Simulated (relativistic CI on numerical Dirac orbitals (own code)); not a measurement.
# Sg LXVII: q coefficients and field-shift factors

Calculated at this level of theory: Dirac-Coulomb-Breit CI, KLI orbitals optimised for each configuration, derivatives by finite differences, unscaled Slater integrals, QED left out (own radial code, finite nucleus).

Configuration list (outside the closed core [Ar] 3d10 4s2): 4p6 4d4, 4p6 4d3 4f, 4p5 4d5, 4p6 4d2 4f2, 4p6 4d2 5s2. Levels of other configurations are missing.

With x = (α/α₀)² − 1 an excitation energy changes as ω = ω₀ + qx; K = 2q/ω₀ is the relative enhancement. Terms are leading LS components, so labels can repeat. The field-shift factor is F = δν/δ⟨r²⟩ for the transition from the lowest level.

Lowest level 4p6 4d4 3P_0.

```tsv
Level	ω₀ (cm⁻¹)	q (cm⁻¹)	K	F (GHz/fm²)
4p6 4d4 5D_1	915787	1.012e+06	2.21	187
4p6 4d4 1G_4	986146	1.007e+06	2.04	190
4p6 4d4 1D_2	1006832	1.016e+06	2.02	192
4p6 4d4 3F_3	1022682	1.014e+06	1.98	192
4p6 4d4 5D_2	1875434	2.02e+06	2.15	376
4p6 4d4 5D_0	1879601	2.025e+06	2.16	376
4p6 4d4 3H_4	1900557	2.022e+06	2.13	377
4p6 4d4 5D_3	1909394	2.025e+06	2.12	378
4p6 4d4 3H_5	1931323	2.017e+06	2.09	378
4p6 4d4 1I_6	1951131	2.014e+06	2.06	378
4p6 4d4 3D_1	1959650	2.027e+06	2.07	381
4p6 4d4 3F_3	1970897	2.019e+06	2.05	380
4p6 4d4 3G_4	1981924	2.021e+06	2.04	381
4p6 4d4 3F_2	1988786	2.023e+06	2.03	381
4p6 4d4 3F_2	2053311	2.025e+06	1.97	385
4p6 4d4 3F_4	2084030	2.026e+06	1.94	386
4p6 4d4 1D_2	2157334	2.034e+06	1.89	391
4p6 4d4 1S_0	2251900	2.043e+06	1.81	397
4p6 4d4 5D_4	2863187	3.036e+06	2.12	567
4p6 4d4 5D_3	2867069	3.035e+06	2.12	567
4p6 4d4 3D_1	2893656	3.036e+06	2.1	568
4p6 4d4 3G_5	2909367	3.034e+06	2.09	569
4p6 4d4 3H_6	2914039	3.031e+06	2.08	568
```

At this charge energies of transitions that change n are usually good to better than 1 %, and those within a shell (Δn = 0) to a few per cent.
